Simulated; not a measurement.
Ti4+, configuration [Ar].

Calculated with a radial shooting solver on a logarithmic mesh with Libxc functionals: scalar-relativistic Kohn-Sham, LB94 model potential, spin-polarised, spherical densities, finite nucleus; Fermi nuclear charge, rms radius 3.5921 fm.

Energy parts (hartree):
part                   energy
kinetic             861.20898
electron-nucleus  -1989.80912
Hartree             318.94513
(The LB94 potential has no energy functional, so no total or exchange-correlation energy is given.)

Orbitals (lengths in bohr, moments of r in powers of bohr):
[
 {"orbital": "1s", "occ.": "2", "eigenvalue (hartree)": "-183.3306", "<r^4>": "0.0001075"},
 {"orbital": "2s", "occ.": "2", "eigenvalue (hartree)": "-22.63253", "<r^4>": "0.02667"},
 {"orbital": "2p", "occ.": "6", "eigenvalue (hartree)": "-19.23131", "<r^4>": "0.02131"},
 {"orbital": "3s", "occ.": "2", "eigenvalue (hartree)": "-4.49763", "<r^4>": "1.914"},
 {"orbital": "3p", "occ.": "6", "eigenvalue (hartree)": "-3.61329", "<r^4>": "2.552"},
 {"orbital": "3d", "occ.": "0", "eigenvalue (hartree)": "-2.27608", "<r^4>": "4.815"},
 {"orbital": "4s", "occ.": "0", "eigenvalue (hartree)": "-1.68880", "<r^4>": "49.96"},
 {"orbital": "4p", "occ.": "0", "eigenvalue (hartree)": "-1.43423", "<r^4>": "72.03"},
 {"orbital": "4f", "occ.": "0", "eigenvalue (hartree)": "-0.83001", "<r^4>": "205.2"}
]

The highest occupied level is 3p at -98.323 eV. The density falls to 0.001 e/bohr^3 at r = 2.53 bohr. The electron density at the nucleus is 8542 e/bohr^3 (large components only).

The run behind this took 4 s (wall time) on one thread (processor not recorded).
